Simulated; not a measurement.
Results of a calculation; reference values are marked as such.
Q: Po4+, configuration [Hg]. Level of theory: Dirac Kohn-Sham, exchange-only PBE, spin-unpolarised, spherical densities, finite nucleus; Fermi nuclear charge, rms radius 5.5628 fm (a radial shooting solver on a logarithmic mesh with Libxc functionals). Some entries of the table are withheld. Estimate them.

orbital  occ.  eigenvalue (eV)  <1/r> (bohr^-1)
1s1/2       2        -93076.62            105.1
2s1/2       2        -16817.23            26.11
2p1/2       2        -16175.36            26.08
2p3/2       4        -13719.10            20.52
3s1/2       2        -4110.774              (1)
3p1/2       2        -3818.422            9.483
3p3/2       4        -3266.592            8.026
3d3/2       4              (2)            7.927
3d5/2       6              (3)            7.608
4s1/2       2        -985.9478            4.074
4p1/2       2        -857.8858            3.966
4p3/2       4        -720.9569            3.462
4d3/2       4              (4)            3.269
4d5/2       6              (5)            3.157
4f5/2       6        -215.2398            2.836
5s1/2       2        -210.4357            1.720
4f7/2       8        -209.2596            2.794
5p1/2       2        -165.2632            1.601
5p3/2       4        -138.0454            1.417
5d3/2       4         -74.0511            1.155
5d5/2       6         -70.5325            1.114
6s1/2       2         -52.7536              (6)
6p1/2       0         -41.5024           0.5968
6p3/2       0         -37.5529           0.5399
6d3/2       0         -23.9713              (7)
6d5/2       0         -23.5189              (8)
7s1/2       0         -23.0844           0.3441
5f5/2       0         -19.9331              (9)
5f7/2       0         -19.8243             (10)

A: 
(1) 3s1/2 <1/r> (bohr^-1): 9.568
(2) 3d3/2 eigenvalue (eV): -2785.962
(3) 3d5/2 eigenvalue (eV): -2669.406
(4) 4d3/2 eigenvalue (eV): -512.2526
(5) 4d5/2 eigenvalue (eV): -486.6972
(6) 6s1/2 <1/r> (bohr^-1): 0.6834
(7) 6d3/2 <1/r> (bohr^-1): 0.4060
(8) 6d5/2 <1/r> (bohr^-1): 0.3987
(9) 5f5/2 <1/r> (bohr^-1): 0.4751
(10) 5f7/2 <1/r> (bohr^-1): 0.4689

Run time: the calculation behind this took 0.16 s of wall time on one thread (processor not recorded).
